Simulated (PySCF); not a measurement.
C3H9BO2. Atoms are numbered in the order given.

```xyz
15

C     -0.2401     2.4581     0.0000
O     -0.7670     1.1478     0.0000
B      0.0136     0.0327     0.0000
C      1.5872     0.0947     0.0000
C     -0.7978    -1.3302     0.0000
O      0.0699    -2.4530     0.0000
H      0.3792     2.6471    -0.8935
H     -1.0801     3.1683     0.0000
H      0.3792     2.6471     0.8935
H      1.9614     0.6454    -0.8822
H      1.9614     0.6454     0.8822
H      2.0282    -0.9110     0.0000
H     -1.4747    -1.3223    -0.8832
H     -1.4747    -1.3223     0.8832
H     -0.4662    -3.2548     0.0000
```
Charge 0, spin multiplicity 1.

The structure is a stationary point at B3LYP-D3(BJ)/def2-SVP. The structure was generated by enumeration, and PubChem lists no compound with its InChIKey, so it may never have been made. Other conformers were not sampled.

All values below come from PySCF with HF/def2-TZVP.

ESP charges are fitted to the potential on shells at 1.4 to 2.0 van der Waals radii. Atomic charges (e):

```tsv
atom	Mulliken	meta-Löwdin	ESP fit	Löwdin
C1	-0.12	-0.02	-0.13	-0.27
O2	-0.40	[?]	-0.58	0.29
B3	0.39	[?]	0.96	-0.61
C4	-0.47	[?]	-0.79	-0.25
C5	-0.06	[?]	-0.04	-0.26
O6	-0.54	-0.58	-0.71	-0.07
H7	0.10	0.09	0.09	0.10
H8	0.13	0.10	0.13	0.11
H9	0.10	0.09	0.09	0.10
H10	0.11	0.10	0.16	0.14
H11	0.11	0.10	0.16	0.14
H12	0.16	0.12	0.18	0.14
H13	0.09	[?]	0.02	0.13
H14	0.09	[?]	0.02	0.13
H15	0.32	0.34	0.45	0.17
```

Task: What belongs in the gaps? (The exact figures need the calculation; the answer reports its results.)

Result: 
- O2, meta-Löwdin: -0.46
- B3, meta-Löwdin: 0.47
- C4, meta-Löwdin: -0.44
- C5, meta-Löwdin: -0.06
- H13, meta-Löwdin: 0.08
- H14, meta-Löwdin: 0.08

Task: Give the Mayer and Wiberg (Löwdin basis) orders of the bonds. (An estimate is asked for; the answer gives what the named calculation found.)

Result: 
```tsv
bond	Mayer	Wiberg
C1–O2	0.88	1.39
O2–B3	1.23	1.81
B3–C4	1.04	1.28
B3–C5	1.01	1.18
C5–O6	0.90	1.51
C1–H7	0.99	0.94
C1–H8	0.99	0.94
C1–H9	0.99	0.94
C4–H10	0.96	0.86
C4–H11	0.96	0.86
C4–H12	0.97	0.87
C5–H13	0.96	0.85
C5–H14	0.96	0.85
O6–H15	0.90	1.03
```
